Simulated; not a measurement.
Consider the redistribution: `B[SiH2]OC` + `C[SiH](S)N[SiH3]` → `B[SiH2]N[SiH3]` + `CO[SiH](C)S`.

Computed with an electronic-structure code on PBE0-D4/def2-TZVP structures; ΔE is electronic, products minus reactants. CCSD(T)/CBS adds triple-zeta CCSD(T) − MP2 to the extrapolated MP2 energy (def2 sets, frozen cores). DFT in def2-TZVPP. B3LYP here is the variant with VWN-RPA as its local correlation; programs differ in this. Each species was taken in one conformer, which may not be the lowest.

```tsv
level	ΔE (kJ/mol)	difference from CCSD(T)/CBS
PBE-D4	-2.8	-0.6
r2SCAN-D4	-3.2	-1.0
PBE0-D4	-2.4	-0.2
B3LYP-D4	-1.5	0.7
ωB97X-V	-2.3	-0.1
ωB97M-V	-2.6	-0.4
B2PLYP	-3.3	-1.1
PBE	-4.5	-2.3
r2SCAN	-3.7	-1.5
PBE0	-4.1	-1.9
B3LYP	-4.2	-2.0
HF/def2-TZVPP	-2.7	-0.5
MP2/def2-TZVPP	-1.7	0.5
SCS-MP2/def2-TZVPP	-1.7	0.5
CCSD/def2-TZVPP	-2.3	-0.1
CCSD(T)/def2-TZVPP	-2.3	-0.1
HF/def2-QZVPP	-2.7	-0.5
MP2/def2-QZVPP	-1.7	0.5
SCS-MP2/def2-QZVPP	-1.7	0.5
HF/CBS(def2)	-2.7	-0.5
MP2/CBS(def2)	-1.6	0.6
CCSD/CBS(def2)	-2.2	0.0
CCSD(T)/CBS	-2.2	0
```

Largest T1 diagnostic among the species: 0.011.

CCSD(T)/CBS has its own doubt, a few kJ/mol and more with outer-core shells, so smaller differences from it don't rank the levels.

Wall-clock times of runs on species here: PBE0-D4/def2-TZVP vibrational analysis (2 runs), 2.2 min each. They ran on 2 to 4 threads of Arm Neoverse V2 (where recorded). Some shared hosts; development build.
